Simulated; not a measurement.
Po LIII, configuration [Ar] 3d10 4s2 4p2 (the NIST ground configuration).

Calculated with a radial shooting solver on a logarithmic mesh with Libxc functionals: Dirac Kohn-Sham, BLYP, spin-unpolarised, spherical densities, finite nucleus; open shells fill j = l - 1/2 first; Fermi nuclear charge, rms radius 5.5628 fm.

Energy parts (eV):
part                       energy
total                  -549544.91
kinetic                 654101.31
electron-nucleus      -1295302.05
Hartree                  99723.68
exchange-correlation     -8067.86

Orbitals (lengths in bohr, moments of r in powers of bohr):
| orbital | occ. | eigenvalue (eV) | <r> |
|---|---|---|---|
| 1s1/2 | 2 | -95915.74 | 0.01554 |
| 2s1/2 | 2 | -19615.64 | 0.06457 |
| 2p1/2 | 2 | -18985.74 | 0.05282 |
| 2p3/2 | 4 | -16520.44 | 0.06194 |
| 3s1/2 | 2 | -6773.717 | 0.1654 |
| 3p1/2 | 2 | -6494.898 | 0.1558 |
| 3p3/2 | 4 | -5918.400 | 0.1713 |
| 3d3/2 | 4 | -5473.511 | 0.1481 |
| 3d5/2 | 6 | -5349.851 | 0.1527 |
| 4s1/2 | 2 | -3293.216 | 0.3286 |
| 4p1/2 | 2 | -3171.351 | 0.3235 |
| 4p3/2 | 0 | -2975.118 | 0.3455 |

The highest occupied level is 4p1/2 at -3171.4 eV. Summed over all electrons, <r^2> = 1.038 bohr^2, which gives a Langevin (diamagnetic) susceptibility term of -0.822 x 10^-6 cm^3/mol. The density falls to 0.001 e/bohr^3 at r = 0.83 bohr. The electron density at the nucleus is 3.226e+06 e/bohr^3. For comparison, the ionisation energy in NIST's Atomic Spectra Database is 3194 eV (theoretical). In exact Kohn-Sham theory the highest level is minus the ionisation energy; the functional's error, spin-orbit coupling or QED terms that a run lacks, the filling of open shells and the uncertainty of a tabulated value can all part the two.

Beside tabulated values, note that spin-unpolarised runs miss the spin-polarisation part of the exchange energy of open shells.

Run time: the run behind this took 0.07 s of wall time on one thread (processor not recorded).
